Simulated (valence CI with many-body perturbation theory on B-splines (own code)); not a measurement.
## Th⁵⁹⁺: calculated level list

Method: relativistic CI+MBPT: three valence electrons over a frozen Dirac-Fock core [Ar] 3d10, a basis of 11 s, 11 p, 9 d, 7 f, 5 g, 2 h, 1 i functions for each j, with the one-electron correlation potential Σ1 (screened to all orders), the two-electron term Σ2, the three-electron term Σ3, Breit, model QED; selected single and double excitations, second order for the rest (own B-spline code, finite nucleus).

No measured spectrum was set against this ion. As an estimate, large intervals hold to a few tenths of a per cent, small ones and those within an open d or f shell to about a per cent.

Levels 1 to 45 of 72, with energies above the lowest level, (4s^2 4p1/2) J=1/2. "Leading %" is the weight of the configuration and term that name the level; weights of strongly mixed levels are sums over their largest components and can fall short. In the jj column 3d3/2^4 stands for four electrons in 3d with j = 3/2. Lifetimes count E1, E2, E3, M1 and M2 decay at the calculated energies, and are blank where another channel may lead or the interval is too uncertain; long ones can be off by a factor of two.

```tsv
No.	Configuration	Term	J	E (eV)	Leading %	g	Lifetime	Second component	Leading jj
1	4s2 4p	2P°	1/2	0.00	100	0.654			4s^2 4p1/2 (100 %)
2	4s 4p2	4P	1/2	141.31	51	2.087	15.5 ps	31 % 4s 4p2 2S	4s 4p1/2^2 (99 %)
3	4s2 4p	2P°	3/2	280.47	99	1.326	3.87 ns		4s^2 4p3/2 (99 %)
4	4s 4p2	4P	3/2	403.00	89	1.634	34.1 ps	9 % 4s 4p2 2D	4s 4p1/2 4p3/2 (100 %)
5	4s 4p2	2D	5/2	414.60	63	1.338	36.0 ps	37 % 4s 4p2 4P	4s 4p1/2 4p3/2 (99 %)
6	4s 4p2	2D	3/2	430.09	58	1.002	494 fs	35 % 4s 4p2 2P	4s 4p1/2 4p3/2 (95 %)
7	4s 4p2	2P	1/2	432.52	69	1.279	281 fs	30 % 4s 4p2 4P	4s 4p1/2 4p3/2 (99 %)
8	4s2 4d	2D	3/2	501.06	95	0.804	194 fs		4s^2 4d3/2 (95 %)
9	4s2 4d	2D	5/2	556.69	98	1.198	1.32 ps		4s^2 4d5/2 (98 %)
10	4p3	2P°	3/2	570.56	46	1.315	659 fs	26 % 4p3 2D°	4p1/2^2 4p3/2 (94 %)
11	4s 4p 4d	4F°	3/2	612.66	77	0.508	5.61 ps	18 % 4s 4p 4d 2D°	4s 4p1/2 4d3/2 (99 %)
12	4s 4p 4d	4F°	5/2	623.48	42	1.023	13.5 ps	32 % 4s 4p 4d 2F°	4s 4p1/2 4d3/2 (98 %)
13	4s 4p 4d	4D°	1/2	640.65	56	0.413	200 fs	38 % 4s 4p 4d 2P°	4s 4p1/2 4d3/2 (99 %)
14	4s 4p 4d	4D°	3/2	643.56	32	1.262	175 fs	25 % 4s 4p 4d 2P°	4s 4p1/2 4d3/2 (95 %)
15	4s 4p 4d	4P°	5/2	681.25	39	1.360	1.32 ps	31 % 4s 4p 4d 4D°	4s 4p1/2 4d5/2 (99 %)
16	4s 4p 4d	4F°	7/2	689.75	40	1.237	1.63 ps	36 % 4s 4p 4d 2F°	4s 4p1/2 4d5/2 (98 %)
17	4s 4p2	4P	5/2	690.45	62	1.440	1.03 ps	37 % 4s 4p2 2D	4s 4p3/2^2 (99 %)
18	4s 4p 4d	2F°	5/2	697.63	52	1.033	1.46 ps	21 % 4s 4p 4d 2D°	4s 4p1/2 4d5/2 (98 %)
19	4s 4p 4d	2P°	3/2	699.86	38	1.110	886 fs	34 % 4s 4p 4d 2D°	4s 4p1/2 4d5/2 (94 %)
20	4s 4p2	2S	1/2	712.56	68	1.942	398 fs	19 % 4s 4p2 4P	4s 4p3/2^2 (99 %)
21	4s 4p2	2P	3/2	716.80	60	1.195	192 fs	31 % 4s 4p2 2D	4s 4p3/2^2 (99 %)
22	4p2 4d	2D	3/2	775.72	42	0.780	4.12 ps	34 % 4p2 4d 4F	4p1/2^2 4d3/2 (99 %)
23	4s2 4f	2F°	5/2	782.54	98	0.851	2.08 ps		4s^2 4f5/2 (98 %)
24	4s2 4f	2F°	7/2	800.75	98	1.138	2.67 ps		4s^2 4f7/2 (98 %)
25	4p2 4d	2D	5/2	842.10	34	1.190	1.36 ps	19 % 4p2 4d 4D	4p1/2^2 4d5/2 (97 %)
26	4p3	4S°	3/2	846.01	53	1.441	210 fs	44 % 4p3 2D°	4p1/2 4p3/2^2 (97 %)
27	4p3	2D°	5/2	847.67	92	1.180	309 fs		4p1/2 4p3/2^2 (92 %)
28	4p3	2P°	1/2	858.02	94	0.657	270 fs	5 % 4s 4p 4d 2P°	4p1/2 4p3/2^2 (94 %)
29	4s 4p 4d	4D°	3/2	904.34	44	1.291	252 fs	36 % 4s 4p 4d 4P°	4s 4p3/2 4d3/2 (99 %)
30	4s 4p 4d	4P°	1/2	904.53	84	2.250	279 fs	14 % 4s 4p 4d 4D°	4s 4p3/2 4d3/2 (99 %)
31	4s 4p 4d	4D°	5/2	904.81	46	1.237	221 fs	23 % 4s 4p 4d 4F°	4s 4p3/2 4d3/2 (95 %)
32	4s 4p 4f	4G	5/2	906.43	65	0.711	1.59 ps	13 % 4s 4p 4f 4F	4s 4p1/2 4f5/2 (99 %)
33	4s 4p 4d	4F°	7/2	910.05	42	1.231	276 fs	37 % 4s 4p 4d 2F°	4s 4p3/2 4d3/2 (94 %)
34	4s 4p 4f	4G	7/2	915.07	41	0.999	1.88 ps	26 % 4s 4p 4f 2G	4s 4p1/2 4f5/2 (96 %)
35	4s 4p 4f	2D	5/2	921.03	27	1.057	1.70 ps	23 % 4s 4p 4f 2F	4s 4p1/2 4f5/2 (97 %)
36	4s 4p 4f	4F	3/2	921.82	50	0.642	1.42 ps	38 % 4s 4p 4f 2D	4s 4p1/2 4f5/2 (98 %)
37	4s 4p 4d	2D°	3/2	925.54	61	0.979	147 fs	20 % 4s 4p 4d 4P°	4s 4p3/2 4d3/2 (92 %)
38	4s 4p 4f	4D	7/2	926.36	38	1.218	2.83 ps	26 % 4s 4p 4f 4F	4s 4p1/2 4f7/2 (98 %)
39	4s 4p 4d	2F°	5/2	933.68	65	0.951	122 fs	16 % 4s 4p 4d 2D°	4s 4p3/2 4d3/2 (96 %)
40	4s 4p 4d	2P°	1/2	934.09	70	0.583	125 fs	23 % 4s 4p 4d 4D°	4s 4p3/2 4d3/2 (95 %)
41	4s 4p 4f	2G	9/2	935.52	38	1.185	3.09 ps	33 % 4s 4p 4f 4G	4s 4p1/2 4f7/2 (99 %)
42	4s 4p 4f	2G	7/2	938.69	44	1.060	2.58 ps	26 % 4s 4p 4f 2F	4s 4p1/2 4f7/2 (98 %)
43	4s 4p 4f	2D	5/2	940.51	41	1.059	1.97 ps	32 % 4s 4p 4f 2F	4s 4p1/2 4f7/2 (94 %)
44	4s 4p 4d	4F°	9/2	947.94	100	1.326	9.42 ns		4s 4p3/2 4d5/2 (100 %)
45	4s 4p 4d	2D°	5/2	962.97	45	1.352	821 fs	39 % 4s 4p 4d 4P°	4s 4p3/2 4d5/2 (99 %)
```

The ionisation energy to 4s2 1S_0 of the next ion comes out as 4026.7 eV (NIST: 4025 ± 7 eV (theoretical)). All 72 levels together are meant to be complete up to 1146.89 eV.

Run time: the calculation behind this took 2.5 min (wall time) on one thread of Intel Xeon Platinum 8259CL (Skylake/Cascade Lake). The host was shared with other jobs.
